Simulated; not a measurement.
Values are calculated unless marked as measured or tabulated.
Cf LXXXII, configuration [Ne] 3s2 3p5.

Code: a radial shooting solver on a logarithmic mesh with Libxc functionals. Model: scalar-relativistic Kohn-Sham, r2SCAN, spin-polarised, spherical densities, finite nucleus; open shells are filled with parallel spins first (spin-orbit coupling, left out, can overturn this in heavy ions); meta-GGA in the generalised Kohn-Sham scheme; Fermi nuclear charge, rms radius 5.84 fm (estimated from 0.836 A^(1/3) + 0.57 fm).

Energy parts (eV):
part                       energy
total                  -660737.43
kinetic                 840691.65
electron-nucleus      -1548669.63
Hartree                  54066.92
exchange-correlation     -6826.37

Orbitals (lengths in bohr, moments of r in powers of bohr; <r^-3> diverges for s and p1/2):
orbital  occ.  eigenvalue (eV)  <r^-3>
1s up       1        -143216.5       -
1s down     1        -143208.2       -
2s up       1        -33381.35       -
2s down     1        -33378.47       -
2p up       3        -28482.32   63710
2p down     3        -28476.42   63680
3s up       1        -13184.11       -
3s down     1        -13165.69       -
3p up       3        -11781.61   18360
3p down     2        -11763.27   18360

The highest occupied level is 3p down at -11763.3 eV. The spin density at the nucleus is -23.7 e/bohr^3 (1s -392.8, 2s 241.4, 3s 127.7). The electron density at the nucleus is 1.143e+07 e/bohr^3 (large components only). For comparison, the ionisation energy in NIST's Atomic Spectra Database is 11470 eV (theoretical). In exact Kohn-Sham theory the highest level is minus the ionisation energy, but local and semilocal functionals leave it too shallow, through self-interaction and a potential that decays too fast; potentials with the right tail come closer. The density falls to 0.001 e/bohr^3 at r = 0.43 bohr. Spin moment in Bohr magnetons: 1.

Timing: the calculation behind this needed 0.14 s on one thread (processor not recorded).
